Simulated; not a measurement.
Zn18+, 12 electrons, occupied as [He] 2s1 2p6 3s2 3p1 (not the ground configuration).

Method: scalar-relativistic Kohn-Sham, exchange-only B88, spin-polarised, spherical densities, finite nucleus; open shells are filled with parallel spins first; Fermi nuclear charge, rms radius 3.9283 fm; computed with a radial shooting solver on a logarithmic mesh with Libxc functionals.

Energy parts (hartree):
total: -1576.61125
kinetic: 1605.01761
electron-nucleus: -3439.76924
Hartree: 306.19978
exchange: -48.05940

Orbitals (lengths in bohr, moments of r in powers of bohr; r(max) is where P^2 peaks):
orbital  occ.  eigenvalue (hartree)  <1/r>       <r^4>   r(max)      <r>
1s up       1             -378.9706  30.25  0.00002967  0.03289  0.05026
1s down     1             -378.7371  30.24  0.00002966  0.03290  0.05026
2s up       1             -69.24591  6.739    0.005629   0.1871   0.2212
2s down     0             -68.86203  6.734    0.005648   0.1872   0.2214
2p up       3             -63.96545  6.601    0.004037   0.1499   0.1929
2p down     3             -63.61340  6.603    0.004043   0.1498   0.1929
3s up       1             -25.52706  2.633      0.1786   0.5209   0.5548
3s down     1             -25.27690  2.623      0.1815   0.5222   0.5568
3p up       1             -23.86312  2.559      0.1730   0.5047   0.5419
3p down     0             -23.62043  2.550      0.1760   0.5059   0.5439
3d up       0             -21.60178  2.428      0.1254   0.4120   0.4875
3d down     0             -21.33092  2.417      0.1285   0.4132   0.4899
4s up       0             -12.99948  1.378       2.169    1.059    1.058
4s down     0             -12.91390  1.371       2.212    1.065    1.063

The highest occupied level is 3p up at -649.35 eV. The configuration is held as typed, so some empty levels lie below it. Summed over all electrons, <r^2> = 1.376 bohr^2, which gives a Langevin (diamagnetic) susceptibility term of -1.09 x 10^-6 cm^3/mol.

Run on one thread of a shared host, so times are rough (Arm Neoverse V2): 0.11 s of CPU time, 0.11 s wall, 18 iterations on 2189 mesh points.
